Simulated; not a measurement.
The gradient vanishes at this geometry of WHF5 (point group C4v).

```xyz
7

W      0.0000     0.0568     0.0000
F      0.0000    -0.0854     1.8421
F      0.0000    -0.0854    -1.8421
F      1.8421    -0.0854     0.0000
F      0.0000     1.9725     0.0000
F     -1.8421    -0.0854     0.0000
H      0.0000    -1.6874     0.0000
```
Charge 0, spin multiplicity 1.

Task: A frequency calculation with PBE/def2-TZVP with def2 ECPs, restricted follows. What does it show?

Result: Saddle of order 2, 148i, 148i cm⁻¹. Modes (cm⁻¹): 148i, 148i, 108, 208, 208, 216 (the lowest ones). The lowest imaginary mode moves mainly H7, F5. Stepping along it and relaxing lowers the energy by 1.01 kcal/mol: the bonds are kept, in a shape that is six-coordinate with largest angles of 170° and 168°, trans F/F, F/F, F/H (that point against this one: sorted bond angles differing by up to 21°), and the point group is then Cs (first-order saddle, 125i cm⁻¹). Further pushes lead 0.77 kcal/mol lower still, to a minimum (same bonds, six-coordinate with largest angles of 166° and 166°, trans F/F, F/F, F/H; Cs). Another start of this set ends 0.22 kcal/mol lower than the final point (distorted trigonal prismatic; that end against this one: sorted bond angles differing by up to 35°; Cs). Spin–orbit coupling is left out, which matters for heavy atoms.
